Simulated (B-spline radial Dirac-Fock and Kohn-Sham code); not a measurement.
Ionisation of each subshell: Dy⁴⁺

System: dysprosium as Dy⁴⁺, configuration 1s2 2s2 2p6 3s2 3p6 3d10 4s2 4p6 4d10 4f8 5s2 5p6, inside a Watson sphere of charge -4 and radius 2.7 Å (a model of the Madelung potential; inside it an electron's potential energy is raised by 21.3 eV); nuclear rms radius 5.2218 fm (A = 164).

Model: ΔSCF Dirac-Fock with Breit, self-energy and vacuum polarisation, finite nucleus, configuration average. Program: a radial finite-basis atomic code. Correlation energy is missing from these numbers. Energies are counted from the vacuum level.

All terms are in eV, carry their sign (relaxation lowers the binding energy) and add up to the binding energy; ⟨r⟩ is the mean radius of the orbital in the initial state.

```csv
subshell,−ε (Koopmans),relaxation,Breit,QED,binding energy,⟨r⟩ (bohr)
1s,54142.0,-78.10,-157.21,-81.54,53825.1,0.021
2s,9166.2,-44.39,-16.66,-11.26,9093.9,0.089
2p1/2,8697.6,-48.52,-27.67,0.35,8621.8,0.074
2p3/2,7895.5,-46.22,-17.44,-0.87,7830.9,0.081
3s,2121.3,-22.96,-2.84,-2.52,2093.0,0.233
3p1/2,1917.0,-23.76,-4.92,0.04,1888.4,0.223
3p3/2,1747.3,-22.67,-2.83,-0.20,1721.6,0.237
3d3/2,1400.9,-24.91,-1.98,0.21,1374.2,0.209
3d5/2,1364.3,-24.49,-1.18,0.11,1338.8,0.214
4s,472.5,-8.50,-0.55,-0.59,462.9,0.529
4p1/2,390.0,-8.25,-0.97,0.02,380.8,0.540
4p3/2,351.4,-7.57,-0.49,-0.03,343.3,0.568
4d3/2,214.2,-7.06,-0.23,0.05,206.9,0.600
4d5/2,207.0,-6.83,-0.07,0.03,200.1,0.610
4f,46.29,-5.13,0.13,0.03,?,0.749
5s,85.81,-0.99,-0.08,-0.10,84.63,1.265
5p1/2,59.11,-0.87,-0.13,0.01,58.12,1.383
5p3/2,53.16,-0.73,-0.05,0.00,52.37,1.459
```

Problem. Which binding energy belongs in the row of 4f?

Solution. 41.31 eV, the sum of the terms in that row (to rounding).

For the deepest level, K (1s), the Breit terms make up -0.292 % of the binding energy, QED -0.151 % and orbital relaxation -0.145 %.

Values without a named source are computed, but for edge energies of neutral atoms, which are taken from tables.
